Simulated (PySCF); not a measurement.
Precursor series Zr OCH3-H. Isolated molecules, 0 K electronic values unless said otherwise. One relaxed conformer stands for each flexible species; it need not be the lowest.

Level of theory: B3LYP-D3(BJ)/def2-TZVP // BP86-D3(BJ)/def2-SVP (PySCF 2.14.0). All candidates: neutral, multiplicity 1. B3LYP has the VWN-RPA correlation part, as in Gaussian. 

The HOMO is -7.27 eV, the LUMO is -1.51 eV and the HOMO–LUMO gap comes out as 5.76 eV.

Problem. Name which member has these values.
A. [Zr(OCH3)2(H)2]
B. [Zr(OCH3)(H)3]
C. [Zr(OCH3)3(H)]
D. [Zr(OCH3)4]

Solution. A, [Zr(OCH3)2(H)2]. The others give [Zr(OCH3)4]: -7.29 eV, -0.12 eV, 7.17 eV; [Zr(OCH3)3(H)]: -7.23 eV, -0.41 eV, 6.82 eV; [Zr(OCH3)(H)3]: -7.71 eV, -1.94 eV, 5.77 eV
